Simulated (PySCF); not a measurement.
**Nonlinear optical response: SMILES C1([Se]C)=CC=C(B(C)C)S1, C7H11BSSe**

Molfile (atoms numbered from 1):
```
C7H11BSSe
     RDKit          3D

 21 21  0  0  0  0  0  0  0  0999 V2000
   -4.3033    0.3117    0.1564 C   0  0  0  0  0  0  0  0  0  0  0  0
   -3.6956   -0.7773   -1.3252 Se  0  0  0  0  0  2  0  0  0  0  0  0
   -1.8446   -0.6831   -0.9998 C   0  0  0  0  0  0  0  0  0  0  0  0
   -0.8684   -1.2996   -1.7662 C   0  0  0  0  0  0  0  0  0  0  0  0
    0.4291   -1.0470   -1.2777 C   0  0  0  0  0  0  0  0  0  0  0  0
    0.4773   -0.2460   -0.1455 C   0  0  0  0  0  0  0  0  0  0  0  0
    1.6931    0.2376    0.6693 B   0  0  0  0  0  0  0  0  0  0  0  0
    1.5191    1.1596    1.9343 C   0  0  0  0  0  0  0  0  0  0  0  0
    3.1388   -0.2157    0.2175 C   0  0  0  0  0  0  0  0  0  0  0  0
   -1.1481    0.1914    0.3026 S   0  0  0  0  0  0  0  0  0  0  0  0
   -5.3986    0.3417    0.0854 H   0  0  0  0  0  0  0  0  0  0  0  0
   -4.0091   -0.1410    1.1128 H   0  0  0  0  0  0  0  0  0  0  0  0
   -3.9017    1.3307    0.0750 H   0  0  0  0  0  0  0  0  0  0  0  0
   -1.0913   -1.9077   -2.6443 H   0  0  0  0  0  0  0  0  0  0  0  0
    1.3329   -1.4446   -1.7440 H   0  0  0  0  0  0  0  0  0  0  0  0
    2.0155    0.6942    2.8039 H   0  0  0  0  0  0  0  0  0  0  0  0
    2.0634    2.1061    1.7655 H   0  0  0  0  0  0  0  0  0  0  0  0
    0.4846    1.4058    2.2171 H   0  0  0  0  0  0  0  0  0  0  0  0
    3.3193    0.0141   -0.8460 H   0  0  0  0  0  0  0  0  0  0  0  0
    3.9478    0.2381    0.8087 H   0  0  0  0  0  0  0  0  0  0  0  0
    3.2324   -1.3122    0.3082 H   0  0  0  0  0  0  0  0  0  0  0  0
  1  2  1  0
  2  3  1  0
  3  4  2  0
  4  5  1  0
  5  6  2  0
  6  7  1  0
  7  8  1  0
  7  9  1  0
  6 10  1  0
 10  3  1  0
  1 11  1  0
  1 12  1  0
  1 13  1  0
  4 14  1  0
  5 15  1  0
  8 16  1  0
  8 17  1  0
  8 18  1  0
  9 19  1  0
  9 20  1  0
  9 21  1  0
M  END
```

Computed with quadratic response CAM-B3LYP/def2-SVPD first hyperpolarisability, Taylor convention, gas phase (PySCF 2.14.0). Geometry: PBE0-D3(BJ)/def2-SVP.

The calculation is non-relativistic, which matters for the atoms heavier than Zn.

(1) What is the first hyperpolarisability, and how does it disperse?

(2) Which lowest excitations, dipole and polarisabilities go with it?

Results:

(1) In au, Taylor convention; the vector part is βᵢ = ⅓ Σⱼ (βᵢⱼⱼ + βⱼᵢⱼ + βⱼⱼᵢ); β∥ is 3/5 of the vector part along the dipole, the dipole points from − to +:
```tsv
process	λ (nm)	β vector norm	β∥	β HRS	depolarisation ratio
static β(0;0,0)	∞	1374.4	613.6	607.7	4.12
second harmonic β(−2ω;ω,ω)	1907	1603.0	716.5	704.5	4.20
Pockels β(−ω;ω,0)	1907	1444.9	645.3	–	–
second harmonic β(−2ω;ω,ω)	1064	2366.0	1060.3	1026.3	4.40
Pockels β(−ω;ω,0)	1064	1621.2	724.7	–	–
```

(2) S1 4.17 eV (f = 0.403); S2 4.46 eV (f = 0.000); S3 5.17 eV (f = 0.031); dipole 0.83 D; isotropic α 151.6 au static, 152.4 au at 1907 nm, 154.4 au at 1064 nm, 155.1 au at 953.5 nm, 165.0 au at 532 nm.

Time and hardware: the PySCF run behind this (21 atoms in its input) took 3 min on one thread of Arm Neoverse V2, with a peak memory of 1.6 GiB. The host was shared, so the time is rough.
